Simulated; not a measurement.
The numbers below are computed, except where a source is named.
All-electron atom: Np+ in [Rn] 5f4 6d1 7s1.

Level of theory: scalar-relativistic Kohn-Sham, exchange-only PBE, spin-unpolarised, spherical densities, point nucleus (a radial shooting solver on a logarithmic mesh with Libxc functionals).

Energy parts (eV):
part                   energy
total              -782635.34
kinetic             926292.44
electron-nucleus  -1986023.96
Hartree             290026.41
exchange            -12930.23

Orbitals (lengths in bohr, moments of r in powers of bohr; r(90%) holds 90 % of the orbital's charge):
orbital  occ.  eigenvalue (eV)  r(90%)   <1/r>
1s          2        -119237.1  0.0249   125.5
2s          2        -22391.65  0.0881   29.57
2p          6        -18517.47  0.0862   24.49
3s          2        -5678.123   0.214   10.88
3p          6        -4606.305   0.224   9.458
3d         10        -3695.920   0.211   8.764
4s          2        -1460.872   0.450   4.750
4p          6        -1111.164   0.490   4.162
4d         10        -765.8258   0.520   3.760
4f         14        -401.6965   0.538   3.418
5s          2        -330.9986   0.920   2.149
5p          6        -222.3233    1.05   1.850
5d         10        -109.6381    1.25   1.537
6s          2         -55.0682    2.04  0.9184
6p          6         -29.1198    2.57  0.7252
5f          4          -9.3314    2.29  0.9594
7s          1          -8.8643    5.48  0.3312
6d          1          -7.1145    4.66  0.4269
7p          0          -5.0443    7.55  0.2369

The highest occupied level is 6d at -7.114 eV. The density falls to 0.001 e/bohr^3 at r = 4.79 bohr.

Cost: the calculation behind this took 0.22 s (wall time) on one thread (processor not recorded).
